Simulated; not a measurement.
Start from `N=[C](Cl)[AlH][F]` and change one atom or group to get `N=[CH][AlH][F]`.

PBE0-D4/def2-TZVP geometries, multiplicity 1. Each molecule was computed in one conformer, which needn't be the lowest.

| property | `N=[C](Cl)[AlH][F]` |
| --- | --- |
| HOMO energy (PBE/def2-TZVPP) / eV | -6.80 |
| HOMO–LUMO gap (B3LYP/def2-TZVPP) / eV | 5.62 |
| HOMO–LUMO gap (PBE/def2-TZVPP) / eV | 3.84 |
| LUMO energy (PBE0/def2-TZVPP) / eV | -2.09 |
| size of the dipole moment (ωB97M-V/def2-TZVPP) / D | 1.10 |
| HOMO–LUMO gap (PBE0/def2-TZVPP) / eV | 6.07 |

(1) Give the same properties after the change, and the shifts. (An estimate is asked.)

Answers

(1) Computed: 
| property | `N=[CH][AlH][F]` | shift |
| --- | --- | --- |
| HOMO energy (PBE/def2-TZVPP) / eV | -5.68 | 1.12 |
| HOMO–LUMO gap (B3LYP/def2-TZVPP) / eV | 4.55 | -1.07 |
| HOMO–LUMO gap (PBE/def2-TZVPP) / eV | 2.71 | -1.13 |
| LUMO energy (PBE0/def2-TZVPP) / eV | -2.07 | 0.02 |
| size of the dipole moment (ωB97M-V/def2-TZVPP) / D | 2.01 | 0.91 |
| HOMO–LUMO gap (PBE0/def2-TZVPP) / eV | 4.98 | -1.09 |

Dipoles are sizes alone; their direction can turn.

B3LYP here is the variant with VWN-RPA as its local correlation; programs differ in this.

Wall-clock times of runs on species here (7 atoms): PBE0-D4/def2-TZVPP single point (2 runs), 2.5 to 4.2 s each; PBE0-D4/def2-TZVP vibrational analysis (2 runs), 94 s to 2.8 min each. They ran on 2 threads of Intel Xeon Platinum 8581C or Intel Xeon at 2.5 GHz. The hosts were shared with other jobs. The program was a development build.
